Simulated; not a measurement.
Reactions of C₅H₆O, SMILES `C#CCOC=C`.

Gas-phase electronic energies from the program, PBE0-D4/def2-TZVP geometries. CCSD(T)/CBS is the MP2 limit (def2-TZVPP, def2-QZVPP) plus CCSD(T) − MP2 in def2-TZVPP, frozen cores. This one scheme is used for every species. Functionals use def2-TZVPP. For As outer-core shells are correlated without core-valence functions, which leaves a few kJ/mol of doubt a bond. Scalar relativity is left out up to krypton. One conformer a species, not always the lowest.

```json
{"reaction": "`C#CCOC=C` + `C1N[SiH2]S1` → `C#CN1CS[SiH2]1` + `C=COC`", "B2PLYP (kcal/mol)": "0.9", "HF/CBS(def2) (kcal/mol)": "1.8", "PBE0-D4 (kcal/mol)": "-0.1", "CCSD(T)/CBS(def2) (kcal/mol)": "2.8"}
{"reaction": "`C#CCOC=C` + `OB(O)O` → `C=COB(O)O` + `C#CCO`", "B2PLYP (kcal/mol)": "4.2", "HF/CBS(def2) (kcal/mol)": "2.6", "PBE0-D4 (kcal/mol)": "4.2", "CCSD(T)/CBS(def2) (kcal/mol)": "4.4"}
{"reaction": "`C#CCOC=C` + `N[AsH][SiH3]` → `C#CN[AsH][SiH3]` + `C=COC`", "B2PLYP (kcal/mol)": "4.7", "HF/CBS(def2) (kcal/mol)": "5.4", "PBE0-D4 (kcal/mol)": "3.4", "CCSD(T)/CBS(def2) (kcal/mol)": "6.6"}
{"reaction": "`C#CCOC=C` + CH₃OH → `C=COCOC` + acetylene", "B2PLYP (kcal/mol)": "3.6", "HF/CBS(def2) (kcal/mol)": "2.0", "PBE0-D4 (kcal/mol)": "4.7", "CCSD(T)/CBS(def2) (kcal/mol)": "3.4"}
{"reaction": "`C#CCOC=C` + `OBO` → `C=COBO` + `C#CCO`", "B2PLYP (kcal/mol)": "6.5", "HF/CBS(def2) (kcal/mol)": "4.9", "PBE0-D4 (kcal/mol)": "6.4", "CCSD(T)/CBS(def2) (kcal/mol)": "6.5"}
```

Largest T1 diagnostic: 0.013, for `C=COBO`.

Wall times of runs on species here (4 to 14 atoms): PBE0-D4/def2-TZVPP single point (14 runs), 0.4 to 6 s each on 2 to 4 threads, plus one NVIDIA H100 GPU for one of the runs; PBE0-D4/def2-TZVP vibrational analysis (11 runs), 6 s to 5.2 min each on 2 to 4 threads. They ran on various AMD EPYC and Arm Neoverse processors (where recorded). Some hosts and some GPUs were shared, and the program was a development build.
